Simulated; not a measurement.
A geometry optimisation was started from the structure below. NH5, start shape: square pyramidal.

```xyz
6

N      0.0000     0.0000    -0.0288
H      0.0000     0.0000     0.9987
H      1.0050     0.0000    -0.2425
H      0.0000     1.0050    -0.2425
H     -1.0050     0.0000    -0.2425
H      0.0000    -1.0050    -0.2425
```
Charge 0, spin multiplicity 1.

Method: B3LYP (VWN5)-D3(BJ)/def2-TZVP, restricted as run.

After 6 energy evaluations the energy has fallen by 42.5 kcal/mol and the intended bonds are there, in a shape that is square pyramidal. The end point (C4v): saddle of order 3, 2574i, 1012i, 1012i cm⁻¹. The lowest imaginary mode moves mainly H4, H3, H6, H5. The symmetry of the start probably held the run here.
Displaced along the imaginary mode, the structure relaxes by a further 59.1 kcal/mol and now it ends as a closed-shell trigonal bipyramid with two long axial N–H distances (1.6 Å), which the distance rule counts as H3N + H + H. No longer counted as bonds: N1–H4 (1.21 → 1.61 Å), N1–H6 (1.21 → 1.61 Å). The end point (D3h): first-order saddle, 1242i cm⁻¹. The lowest imaginary mode moves mainly H4, H6, H3, H2, H5.
Followed downhill from there, the structure relaxes by a further 104.4 kcal/mol and now it ends as a complex of H3N + H2 (closest contact N1···H2 2.6 Å), SMILES N.[H][H]. No longer counted as bonds: N1–H2 (1.00 → 2.62 Å). Newly counted as bonds: N1–H6 (1.61 → 1.01 Å), H2–H4 (1.89 → 0.75 Å). The end point (C3v): minimum of the loosely bound pieces.

Final geometry:
```xyz
6

N      0.0000    -0.5161    -0.3982
H      0.0000     1.7707     0.8857
H      0.8172    -0.6081    -0.9911
H      0.0000     2.4234     1.2516
H     -0.8173    -0.6081    -0.9911
H      0.0000    -1.3016     0.2429
```

At the final point, distances between the pieces and their soft modes are only loosely converged. Bonds are judged by distance (1.2 times the sum of covalent radii, 1.32 for bridging hydrogen, 1.5 where pieces are held stiffly; atoms across a flat four-ring of two O, N, S or halogen bridges, and doubly bridged s-block atoms, are not joined).
